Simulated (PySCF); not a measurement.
Input for PySCF:
```python
from pyscf import gto, scf

mol = gto.M(
    atom='''
F    -0.444090   -1.337550   -1.301188
Sb    0.000000   -0.000000   -0.000000
F     1.861282   -0.221980   -0.407064
F     0.133269   -1.356846    1.349279
F    -0.133269    1.356846   -1.349279
F     0.444090    1.337550    1.301188
F    -1.861282    0.221980    0.407064
''',
    basis='sto-3g',
    charge=-1,
    spin=0,
    verbose=4,
)

mf = scf.RHF(mol)
mf.kernel()
```

What Mulliken (on the basis functions themselves) charges in atom order does HF/STO-3G run with PySCF give?

F1 -0.47, Sb2 1.81, F3 -0.47, F4 -0.47, F5 -0.47, F6 -0.47, F7 -0.47

Estimate the HOMO energy that HF/STO-3G returns for this input.

-2.93 eV
